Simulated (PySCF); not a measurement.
Ga(Me)3(NH3) (C3H12GaN), SMILES N.[CH3][Ga]([CH3])[CH3] (of its parts, which are bonded in the computed structure), neutral, multiplicity 1.

Coordinates come from a B3LYP-D3(BJ)/def2-SVP optimisation. The isomer is the one that the SMILES or the coordinates give; other isomers of the formula were not compared.

Method: PBE/def2-TZVP in PySCF.

Isolated molecule, no solvent.

```json
{
  "total_energy": "-2100.70044 hartree",
  "point_group": "C3v",
  "highest_occupied_level": "-5.50 eV",
  "lowest_empty_level": "-0.84 eV",
  "orbital_gap": "4.67 eV",
  "dipole_moment": "4.41 D",
  "quadrupole, principal values (traceless, Buckingham form, about the centre of nuclear charge)": "-7.24, -7.24, 14.47 D·Å",
  "mean_static_polarisability": "81.9 bohr³ (12.13 Å³)",
  "polarisability_principal_values": "75.7, 84.9, 84.9 bohr³"
}
```
